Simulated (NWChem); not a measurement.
|  | SMILES | formula | geometry optimised at |
|---|---|---|---|
| A | O[Se]O | H2SeO2 | PBE0/def2-SVP |
| B | [CdH][O][SiH3] | CdSiH4O | PBE-D3(BJ)/def2-SVP |
| C | C[S][Be][SiH3] | CH6BeSSi | PBE0/def2-SVP |
| D | [SeH][CdH] | CdH2Se | PBE0/def2-SVP |

Question: Rank by static isotropic polarisability, lowest first, as NWChem gives it at B3LYP/def2-SVPD; def2 core potentials past Kr. Flexible species stand in one conformer each, which need not be the lowest.

Answer: A (39.1 bohr³), B (63.4 bohr³), D (65.5 bohr³), C (85.2 bohr³)
